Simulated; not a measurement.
Reactions of C2H6AlFSi (`C=[CH][Al]([F])[SiH3]`).

Gas-phase electronic energies from the program, PBE0-D4/def2-TZVP geometries. CCSD(T)/CBS adds triple-zeta CCSD(T) − MP2 to the extrapolated MP2 energy (def2 sets, frozen cores). This one scheme is used for every species. Functionals use def2-TZVPP. def2 core potentials past Kr. For Ge, In outer-core shells are correlated without core-valence functions, which leaves a few kJ/mol of doubt a bond. Scalar relativity is left out up to krypton. Each species was taken in one conformer, which may not be the lowest.

```
                                                                                               reaction  CCSD(T)/CBS(def2) (kcal/mol)
`C=[CH][Al]([F])[SiH3]` + `[OH][In]([Cl])[O][SiH3]` → `[SiH3][O][In]([Cl])[O][SiH3]` + `C=[CH][AlH][F]`                         -22.4
                    `C=[CH][Al]([F])[SiH3]` + `[CH3][Ge][OH]` → `[CH3][Ge][O][SiH3]` + `C=[CH][AlH][F]`                         -21.8
                                       `C=[CH][Al]([F])[SiH3]` + H₂O → `[OH][Al]([F])[SiH3]` + ethylene                         -31.5
            `C=[CH][Al]([F])[SiH3]` + `[SiH3][NH][GeH3]` → `[SiH3][N]([SiH3])[GeH3]` + `C=[CH][AlH][F]`                         -12.9
                                 `C=[CH][Al]([F])[SiH3]` + `NC(O)O` → `NC(O)O[SiH3]` + `C=[CH][AlH][F]`                         -17.9
                                       `C=[CH][Al]([F])[SiH3]` + `CCS` → `CCS[SiH3]` + `C=[CH][AlH][F]`                             ?
                                 `C=[CH][Al]([F])[SiH3]` + `CB(C)O` → `CB(C)O[SiH3]` + `C=[CH][AlH][F]`                             ?
```

(1) Fill in the missing values. (Estimate.)

Largest T1 diagnostic: 0.015, for `[OH][In]([Cl])[O][SiH3]`.

## Answers

(1) Computed: `C=[CH][Al]([F])[SiH3]` + `CCS` → `CCS[SiH3]` + `C=[CH][AlH][F]`: -11.5 kcal/mol; `C=[CH][Al]([F])[SiH3]` + `CB(C)O` → `CB(C)O[SiH3]` + `C=[CH][AlH][F]`: -17.8 kcal/mol.

Wall times of runs on species here (3 to 14 atoms): PBE0-D4/def2-TZVPP single point (17 runs), 0.2 to 18 s each on 2 to 4 threads; PBE0-D4/def2-TZVP relaxation (17 runs), 0.8 s to 5 min each on 2 to 4 threads, plus one NVIDIA H100 GPU for one of the runs; CCSD(T)/def2-TZVPP single point (17 runs), 0.3 s to 7.3 min each on 2 to 4 threads, plus one NVIDIA H100 GPU for 4 of the runs; PBE0-D4/def2-TZVP vibrational analysis (14 runs), 0.8 s to 7.9 min each on 2 to 4 threads. They ran on various AMD EPYC, Arm Neoverse and Intel Xeon processors (where recorded). Some hosts and some GPUs were shared with other jobs. The program was a development build.
